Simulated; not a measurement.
All-electron atom: the niobium ion Nb+ in [Kr] 4d4. Method: Dirac Kohn-Sham, SOGGA, spin-unpolarised, spherical densities, finite nucleus; open shells fill j = l - 1/2 first; Fermi nuclear charge, rms radius 4.324 fm; computed with a radial shooting solver on a logarithmic mesh with Libxc functionals.

Unscreened Slater integrals over Kohn-Sham orbitals (hartree). Large and small components are both included. Empty in this configuration: 4d5/2.

integral           value
F0(4d3/2,4d3/2)  0.44680
F2(4d3/2,4d3/2)  0.21654
F0(4d3/2,4p3/2)  0.53226
F2(4d3/2,4p3/2)  0.24559
G1(4d3/2,4p3/2)  0.29825
G3(4d3/2,4p3/2)  0.17963
F0(4d3/2,4p1/2)  0.53609
G1(4d3/2,4p1/2)  0.29354
F0(4d3/2,4s1/2)  0.55098
G2(4d3/2,4s1/2)  0.20381
F0(4d3/2,4d5/2)  0.44430
F2(4d3/2,4d5/2)  0.21524
G2(4d3/2,4d5/2)  0.21519
G4(4d3/2,4d5/2)  0.13788
F0(4p3/2,4p3/2)  0.68487
F2(4p3/2,4p3/2)  0.35877
F0(4p3/2,4p1/2)  0.69312
G2(4p3/2,4p1/2)  0.36250
F0(4p3/2,4s1/2)  0.72533
G1(4p3/2,4s1/2)  0.48758
F0(4p3/2,4d5/2)  0.52817
F2(4p3/2,4d5/2)  0.24242
G1(4p3/2,4d5/2)  0.29322
G3(4p3/2,4d5/2)  0.17656
F0(4p1/2,4p1/2)  0.70175
F0(4p1/2,4s1/2)  0.73540
G1(4p1/2,4s1/2)  0.49895
F0(4p1/2,4d5/2)  0.53191
G3(4p1/2,4d5/2)  0.17358
F0(4s1/2,4s1/2)  0.77480
F0(4s1/2,4d5/2)  0.54642
G2(4s1/2,4d5/2)  0.19946
F0(4d5/2,4d5/2)  0.44184
F2(4d5/2,4d5/2)  0.21400
F4(4d5/2,4d5/2)  0.13708

Time and hardware: the run behind this needed 0.11 s of wall time on one thread (processor not recorded).
